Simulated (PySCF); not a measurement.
C6H6F4O.
Atom-mapped SMILES: `[F:1][C:2]([F:3])=[C:4]([F:5])[C@:6]1([F:7])[CH2:8][CH2:9][O:10][CH2:11]1`

NICS is the negative of the GIAO shielding at a point without a nucleus: at the ring centre (0) and 1 Å above and below it (1); zz is the component along the ring normal. Level: GIAO PBE0/pcSseg-1 (PySCF, non-relativistic, gas phase) on the GFN2-xTB geometry, one conformer.

Ring bond lengths (Å), with Mayer bond orders in brackets: C6–C8 1.538 (0.96), C8–C9 1.532 (1.03), C9–O10 1.411 (0.92), O10–C11 1.402 (0.95), C11–C6 1.555 (0.94).

Q: Give the NICS values of each ring in ppm.

A: 
| ring | type | NICS(0) | NICS(1), two faces | NICS(1)zz, two faces | rms pucker (Å) | centre to ring atoms, mean (Å) |
| --- | --- | --- | --- | --- | --- | --- |
| C6–C8–C9–O10–C11 | 5-membered ring with O; formal bonds all single | -6.4 | -4.3 / -2.2 | -6.4 / -3.3 | 0.16 | 1.25 |

Q: What can be read from them?

A: 
- C6–C8–C9–O10–C11: mean NICS(1)zz -4.8 ppm, shielded. C6, C8, C9, C11 have four or more neighbours, and the NICS criterion for π rings isn't applied. The two faces differ by 3.1 ppm, so no symmetry operation interchanges them.

Q: At the first NICS(1) probe listed for ring C6–C8–C9–O10–C11, 1 Å off the ring, how large is the induced field along the normal in 9.4 T applied along it?

A: NICSzz × B0 = -6.4 ppm × 9.4 T = -60 μT, against the applied field.

Q: List the ring angles and the Hirshfeld charges of the ring atoms.

A: 
- C6–C8–C9–O10–C11: C6 103.3° (+0.095 e), C8 101.9° (-0.090 e), C9 104.6° (+0.004 e), O10 107.3° (-0.150 e), C11 107.1° (-0.011 e); sum 524.2° against 540° for a flat convex ring.

Q: How shielded are the nuclei of the rings and their hydrogens (means over atoms taken as equivalent)?

A: 
```
   atoms                 environment  σ isotropic (ppm)  principal values of the symmetric part, first atom (ppm)
      C6              sp3 C–F carbon               83.0                                         52.9, 81.8, 114.4
      C8             ring CH2 carbon              143.8                                       117.3, 148.1, 166.1
      C9  sp3 carbon bound to oxygen              114.7                                        71.3, 105.0, 167.8
     O10         cyclic ether oxygen              270.7                                       185.4, 260.1, 366.7
     C11  sp3 carbon bound to oxygen              103.8                                         68.2, 99.7, 143.5
 H on C8          methylene hydrogen              29.50                                          25.9, 27.5, 35.0
 H on C8          methylene hydrogen              29.33                                          24.6, 29.1, 34.3
 H on C9          methylene hydrogen              27.39                                          23.1, 25.6, 33.5
 H on C9          methylene hydrogen              27.61                                          22.8, 26.4, 33.6
H on C11          methylene hydrogen              27.48                                          22.9, 27.7, 31.9
H on C11          methylene hydrogen              27.16                                          23.7, 27.2, 30.7
```

Hardware: x86-64 server, one thread, shared host. Cost: 71 s. This is the whole shielding run at PBE0/pcSseg-1, SCF included.
